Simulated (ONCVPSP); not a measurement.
# Pu: ONCV pseudisation with Wu-Cohen, scalar-relativistic reference atom.

The input file (ONCVPSP 4.0.1):

```
# ATOM AND REFERENCE CONFIGURATION
# atsym  z   nc   nv     iexc    psfile
  Pu 94.00   13    4  -118130      upf
#
#   n    l    f
    1    0    2.00
    2    0    2.00
    2    1    6.00
    3    0    2.00
    3    1    6.00
    3    2   10.00
    4    0    2.00
    4    1    6.00
    4    2   10.00
    4    3   14.00
    5    0    2.00
    5    1    6.00
    5    2   10.00
    5    3    6.00
    6    0    2.00
    6    1    6.00
    7    0    2.00
#
# PSEUDOPOTENTIAL AND OPTIMIZATION
# lmax
    3
#
#   l,   rc,      ep,       ncon, nbas, qcut
    0    2.45    0.00    3    5    5.50
    1    3.00    0.00    5    8    5.00
    2    2.30    0.26    4    9    4.90
    3    1.80    0.00    3    8    8.60
#
# LOCAL POTENTIAL
# lloc, lpopt,  rc(5),   dvloc0
    4    4    1.20    1.00
#
# VANDERBILT-KLEINMAN-BYLANDER PROJECTORs
# l, nproj, debl
    0    2    0.40
    1    2    2.40
    2    2    3.70
    3    2    3.10
#
# MODEL CORE CHARGE
# icmod, fcfact, rcfact
    0    0.00    0.00
#
# LOG DERIVATIVE ANALYSIS
# epsh1, epsh2, depsh
   -3.00    5.00    0.02
#
# OUTPUT GRID
# rlmax, drl
    6.00    0.01
#
# TEST CONFIGURATIONS
# ncnf
    4
# nvcnf
#   n    l    f
    4
    5    3    6.00
    6    0    2.00
    6    1    6.00
    7    0    1.00
#
    4
    5    3    6.00
    6    0    2.00
    6    1    6.00
    7    0    0.00
#
    4
    5    3    5.00
    6    0    2.00
    6    1    6.00
    7    0    0.00
#
    4
    5    3    6.00
    6    0    2.00
    6    1    6.00
    7    0    1.50
#
```

Command:

```bash
oncvpsp.x < Pu.dat > Pu.out
```

Output (shortened: citation, most of the input echo, consistency checks and plot data are left out):

```
ONCVPSP  (Optimized Norm-Conservinng Vanderbilt PSeudopotential)
scalar-relativistic version 4.0.1

test_data: must have ncon+3 <= nbas <= ncon+5, l=   0
 for nproj=2
ERROR: test_data found   1 ERROR; stopping
```

The run stopped because the input breaks a rule of the program on the basis size: nbas must lie between ncon + 3 and ncon + 5.

The run took about 0.01 s on one core of a shared server CPU.
